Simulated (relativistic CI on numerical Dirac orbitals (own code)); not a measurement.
Hyperfine structure of Th²⁹⁺, mass number 229

Computed by Dirac-Coulomb-Breit CI, separate exchange-only KLI orbitals for each configuration, model QED (radiative potential, 1s self-energy scaled to tabulated hydrogen-like ionisation energies), unscaled Slater integrals (own radial code, finite nucleus).

Configurations in the expansion (outside the closed core [Kr] 4d10): 4f¹⁴5s, 4f¹⁴5p, 4f¹³5s², 4f¹⁴5d, 4f¹²5s5p², 4f¹⁴5f, 4f¹³5s5p, 4f¹³5p², 4f¹²5s²5p, 4f¹⁴5g, 4f¹²5s5d², 4f¹³5p5d, 4f¹³5s5d, 4f¹²5s²5d, 4f¹⁴6s, 4f¹²5s5p5d. Levels of other configurations are missing.

Nuclear spin I = 5/2, μ = 0.46 μN, Q = 3.11 b (tables of Stone and Pyykkö). The electronic factors are computed for point nuclear moments, without core polarisation or the Bohr-Weisskopf and QED corrections.

| Level | E (cm⁻¹) | A (GHz) | B (GHz) |
| --- | --- | --- | --- |
| 4f¹⁴5s ²S1/2 | 0 | 222 |  |
| 4f¹⁴5p ²P°1/2 | 518549 | 73.49 |  |
| 4f¹³5s² ²F°7/2 | 1014035 | 0.8618 | -32.1 |
| 4f¹⁴5p ²P°3/2 | 1023755 | 5.58 | 202 |
| 4f¹³5s² ²F°5/2 | 1092825 | 1.623 | -29.2 |
| 4f¹³5s5p ⁴G5/2 | 1549431 | -8.872 | -13.8 |
| 4f¹⁴5d ²D3/2 | 1833232 | 2.597 | 32.7 |

Levels with J = 0, under 50 % of one LS term, or S terms without an open s electron are left out. Small factors come from cancelling terms and can be off by tens of per cent or more.

At this charge energies of transitions that change n are usually good to better than 1 %, and those within a shell (Δn = 0) to a few per cent.

(1) Give the hyperfine levels of 4f¹⁴5s ²S1/2 relative to its centre of gravity.

Answers

(1) With K = F(F + 1) − I(I + 1) − J(J + 1), E = AK/2: F = 2: -388.5, F = 3: 277.5 GHz.

LS names give the leading component of a level, which can be under half, so a name can repeat, a term be missing and a line seem to break the LS rules.

The run behind this needed 3.9 s on one thread (processor not recorded).
